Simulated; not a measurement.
Input (CCSD(T)/aug-cc-pVDZ):

Input:
```yaml
crystal:
  periodic: [false, false, false]
  atoms:
    - {symbol: C, position_ang: [2.76109229, -0.22450015, -0.04210600]}
    - {symbol: C, position_ang: [1.43390931, 0.09403131, -0.74031654]}
    - {symbol: C, position_ang: [0.53629839, 0.94397276, 0.10783831]}
    - {symbol: C, position_ang: [-0.64509923, 0.61690295, 0.62738137]}
    - {symbol: C, position_ang: [-1.39360773, -0.67220471, 0.46797938]}
    - {symbol: C, position_ang: [-2.71145324, -0.48763031, -0.29332900]}
    - {symbol: H, position_ang: [2.59001268, -0.80238911, 0.86786105]}
    - {symbol: H, position_ang: [3.42116469, -0.80004356, -0.69395632]}
    - {symbol: H, position_ang: [3.28431216, 0.69152826, 0.24107636]}
    - {symbol: H, position_ang: [1.64570166, 0.62716612, -1.67364831]}
    - {symbol: H, position_ang: [0.93734558, -0.83490937, -1.02355781]}
    - {symbol: H, position_ang: [0.92511536, 1.93505301, 0.32973650]}
    - {symbol: H, position_ang: [-1.15534438, 1.36785234, 1.22603184]}
    - {symbol: H, position_ang: [-1.61434888, -1.07695848, 1.46178250]}
    - {symbol: H, position_ang: [-0.78024745, -1.41884764, -0.03802993]}
    - {symbol: H, position_ang: [-3.34978795, 0.24779879, 0.20137510]}
    - {symbol: H, position_ang: [-2.52476558, -0.13365703, -1.30876710]}
    - {symbol: H, position_ang: [-3.26599662, -1.42602441, -0.35458903]}
basis:
  gaussian:
    orbitals: aug-cc-pVDZ
magnetization: {spin_polarized: false}
correlation: {method: ccsd_t, electrons: outside_noble_gas}
output: {forces: true}
```

Output:

```
Functional definition: HF
integrals: 1.85 GiB planned
2436 factors; integrals over basis functions are off by at most 8.4e-4 eV
1.20 GiB of device memory are held for the factors and their scratch space
mean field: 1.57 GiB planned
mean field evaluation 1: about -6367.0411 eV, gradient 4.5e1 eV
mean field evaluation 2: about -6367.0472 eV, gradient 4.5e1 eV
mean field evaluation 4: about -6372.9156 eV, gradient 4.1e0 eV
mean field evaluation 8: about -6372.9841 eV, gradient 1.4e-4 eV
mean field evaluation 16: about -6372.9771 eV, gradient 1.9e-1 eV
mean field -6372.98409547 eV, -234.2028457449 hartree, gradient 1.6e-6 eV, S^2 0.000000; 0 other end points of the search recorded, 0 dependent functions left out
6 core orbitals not correlated
reference -6372.98409547 eV, -234.2028457449 hartree; 18, 18 occupied and 222, 222 virtual orbitals, 2436 factors
densities: 13.28 GiB planned
second order -23.95790198 eV of doubles, -0.00000000 eV of singles
coupled cluster: 12.34 GiB planned
cycle   1  -25.28050514 eV  change    -1.3e0 eV  update   1.0e-1
cycle   2  -25.94993800 eV  change   -6.7e-1 eV  update   3.1e-2
cycle   3  -26.05690029 eV  change   -1.1e-1 eV  update   1.2e-2
cycle   4  -26.05768074 eV  change   -7.8e-4 eV  update   3.5e-3
cycle   5  -26.05872617 eV  change   -1.0e-3 eV  update   1.2e-3
cycle   6  -26.05878963 eV  change   -6.3e-5 eV  update   3.5e-4
cycle   7  -26.05873900 eV  change    5.1e-5 eV  update   1.1e-4
cycle   8  -26.05876197 eV  change   -2.3e-5 eV  update   3.6e-5
cycle   9  -26.05876120 eV  change    7.7e-7 eV  update   1.3e-5
cycle  10  -26.05875209 eV  change    9.1e-6 eV  update   3.8e-6
perturbative correction -0.92583189 eV, -0.0340236944 hartree
the calculation of the forces begins
1.20 GiB of device memory are held for the factors and their scratch space
Total energy: -6399.96867946 eV, -235.1945109156 hartree
Atom 0 at     2.761092    -0.224500    -0.042106 Å, force    -0.114308     0.027738    -0.032090 eV/Å
Atom 1 at     1.433909     0.094031    -0.740317 Å, force     0.137623    -0.074196    -0.054947 eV/Å
Atom 2 at     0.536298     0.943973     0.107838 Å, force     1.016555     0.286285    -0.409997 eV/Å
Atom 3 at    -0.645099     0.616903     0.627381 Å, force    -1.019090    -0.249920     0.427126 eV/Å
Atom 4 at    -1.393608    -0.672205     0.467979 Å, force    -0.125160    -0.104606    -0.029274 eV/Å
Atom 5 at    -2.711453    -0.487630    -0.293329 Å, force     0.111968     0.005832     0.047903 eV/Å
Atom 6 at     2.590013    -0.802389     0.867861 Å, force    -0.088257    -0.264652     0.408671 eV/Å
Atom 7 at     3.421165    -0.800044    -0.693956 Å, force     0.284048    -0.254000    -0.288554 eV/Å
Atom 8 at     3.284312     0.691528     0.241076 Å, force     0.224722     0.420020     0.117193 eV/Å
Atom 9 at     1.645702     0.627166    -1.673648 Å, force     0.084277     0.227768    -0.383848 eV/Å
Atom 10 at     0.937346    -0.834909    -1.023558 Å, force    -0.223299    -0.427929    -0.127482 eV/Å
Atom 11 at     0.925115     1.935053     0.329736 Å, force     0.174561     0.476833     0.105290 eV/Å
Atom 12 at    -1.155344     1.367852     1.226032 Å, force    -0.233004     0.361593     0.289634 eV/Å
Atom 13 at    -1.614349    -1.076958     1.461782 Å, force    -0.088946    -0.160778     0.415402 eV/Å
Atom 14 at    -0.780247    -1.418848    -0.038030 Å, force     0.276986    -0.342269    -0.235304 eV/Å
Atom 15 at    -3.349788     0.247799     0.201375 Å, force    -0.276948     0.329221     0.235722 eV/Å
Atom 16 at    -2.524766    -0.133657    -1.308767 Å, force     0.095757     0.157043    -0.459358 eV/Å
Atom 17 at    -3.265997    -1.426024    -0.354589 Å, force    -0.237486    -0.413984    -0.026087 eV/Å
Dipole moment:     0.003897    -0.055906    -0.026333 e Å
```
